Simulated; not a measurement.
Gas-phase electronic energies from the program, PBE0-D4/def2-TZVP geometries. CBS: MP2 limit from def2 TZ/QZ plus the TZ coupled-cluster correction, frozen cores. DFT in def2-TZVPP. B3LYP here is the variant with VWN-RPA as its local correlation; programs differ in this. For Br, Se outer-core shells are correlated without core-valence functions, which leaves a few kJ/mol of doubt a bond. Scalar relativity is left out up to krypton. Each species was taken in one conformer, which may not be the lowest.

Consider the ligand exchange at the Si–C bond: `C[SiH2]C(F)Br` + `B[SeH]` → `B[Se][SiH2]C` + `FCBr`.

`C[SiH2]C(F)Br`:

Cartesian coordinates in Å:
```
C 1.239 -0.382 -0.902
Si -0.052 -0.711 0.396
C -1.238 0.777 0.532
F -1.858 1.025 -0.662
Br -0.220 2.361 1.059
H 1.853 0.477 -0.629
H 0.765 -0.176 -1.864
H 1.890 -1.251 -1.021
H 0.523 -0.915 1.750
H -0.895 -1.885 0.039
H -2.006 0.681 1.301
```

`B[SeH]`:

```xyz
5

B     0.319   -0.525    0.171
Se   -1.019    0.805    0.389
H     1.058   -0.504   -0.759
H     0.359   -1.361    1.018
H    -0.717    1.586   -0.819
```

`B[Se][SiH2]C`:

Z-matrix (Å, degrees):
```
Si
Se 1 2.302
C 1 1.863 2 110.9
H 1 1.486 2 105.8 3 120.7
H 1 1.485 2 108.2 3 -122.3
B 2 1.907 1 97.4 3 67.8
H 3 1.092 1 110.7 2 59.5
H 3 1.092 1 110.5 2 -60.5
H 3 1.093 1 110.3 2 179.7
H 6 1.193 2 121.0 1 0.9
H 6 1.192 2 117.0 1 -179.2
```

`FCBr`:

```xyz
5

F     0.184   -0.470   -1.280
C    -0.054    0.133   -0.094
Br    0.422   -1.034    1.374
H     0.565    1.024   -0.003
H    -1.117    0.347    0.003
```

| level | ΔE (kJ/mol) | difference from CCSD(T)/CBS |
| --- | --- | --- |
| r2SCAN-D4 | -70.2 | 1.7 |
| PBE0-D4 | -74.2 | -2.3 |
| PBE | -69.8 | 2.1 |
| B3LYP | -69.0 | 2.9 |
| HF/def2-TZVPP | -78.5 | -6.6 |
| MP2/def2-TZVPP | -76.2 | -4.3 |
| SCS-MP2/def2-TZVPP | -73.8 | -1.9 |
| CCSD/def2-TZVPP | -70.6 | 1.3 |
| MP2/def2-QZVPP | -77.4 | -5.5 |
| SCS-MP2/def2-QZVPP | -75.0 | -3.1 |
| CCSD(T)/CBS | -71.9 | 0 |

Largest T1 diagnostic among the species: 0.013.

From PBE to PBE0 (25 % exact exchange), in def2-TZVPP and without D4, ΔE moves by −4.5 kJ/mol.

CCSD(T)/CBS has its own doubt, a few kJ/mol and more with outer-core shells, so smaller differences from it don't rank the levels.

Wall-clock times of runs on species here (5 to 11 atoms): PBE0-D4/def2-TZVPP single point (4 runs), 0.85 to 6.5 s each on 2 to 4 threads; MP2/def2-QZVPP single point (3 runs), 4.1 to 26 s each on 2 to 4 threads, plus one NVIDIA H100 GPU for one of the runs; PBE0-D4/def2-TZVP relaxation (4 runs), 6.5 to 51 s each on 2 to 4 threads, plus one NVIDIA H100 GPU for one of the runs; CCSD(T)/def2-QZVPP single point, 3.2 min on 2 threads. They ran on AMD EPYC 7R13 or Arm Neoverse V2 (where recorded). Some hosts and some GPUs were shared with other jobs. The program was a development build.
